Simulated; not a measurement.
Q: Charge is removed step by step from the 5p3/2 level of the iridium ion Ir+, starting from [Kr] 4d10 4f14 5s2 5p(1/2: 2, 3/2: 4) 5d7 6s1. Level of theory: Dirac Kohn-Sham, PBE, spin-unpolarised, spherical densities, finite nucleus; open shells fill j = l - 1/2 first; Fermi nuclear charge, rms radius 5.4032 fm (a radial shooting solver on a logarithmic mesh with Libxc functionals). At the starting occupation the eigenvalue is -59.088 eV. Estimate the energy to remove one whole electron from this level, the eigenvalue at the end, and how far E(n) bends from a straight line.

A: Delta-SCF 66.010 eV; final eigenvalue -73.196 eV; the deviation from the straight line is -1.765 eV at 0.5 electron removed, the largest on the grid computed. Slater's transition state (half an electron removed) gives 65.944 eV. Integrating minus the eigenvalue over the occupation (Janak's theorem) gives 66.010 eV. The mean slope of the eigenvalue, de/dn, is 14.1 eV per electron.

Run times: 9 timed runs behind this took 0.14 to 0.18 s of wall time each (median 0.15 s), on one thread (processor not recorded).
